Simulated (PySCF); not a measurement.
# Ionisation energy of Cf⁸⁵⁺ by level of theory

Cf⁸⁵⁺ [Ne] 3s2 3p1 (2P) → Cf⁸⁶⁺ [Ne] 3s2 (1S), as a difference of total energies. Computed with PySCF 2.14 in an uncontracted even-tempered set (16 s from 32 bohr⁻², ratio 2.5; 13 p from 41 bohr⁻², ratio 2.5; 4 d from 150 bohr⁻², ratio 2.7; 4 f from 230 bohr⁻², ratio 2.7), with the spin-free X2C one-electron Hamiltonian (Gaussian nucleus). Correlated levels: outer shells: 1s2 frozen; virtual orbitals above 40 to 60 times the deepest correlated orbital energy dropped. The calculations carry no spin-orbit coupling.

| method | ionisation energy (eV) |
| --- | --- |
| UHF | 12619.5 |
| LDA | 12620.0 |
| PBE | 12623.4 |
| PBE0 | 12622.7 |
| r2SCAN | 12622.8 |
| BP86 | 12624.9 |
| MN15 | 12647.4 |
| MP2 (outer shells) | 12620.4 |
| SCS-MP2 (outer shells) | 12620.3 |

A first-order spin-orbit estimate (lowest level to lowest level, LS coupling) adds 842.4 eV.

Breit and QED terms and the two-electron picture change are absent.

First order in ζ underestimates the shift of j = l − 1/2 levels at high Z.

For comparison: 13660 ± 220 eV (theoretical estimate listed by NIST; NIST Atomic Spectra Database, ionization energies).
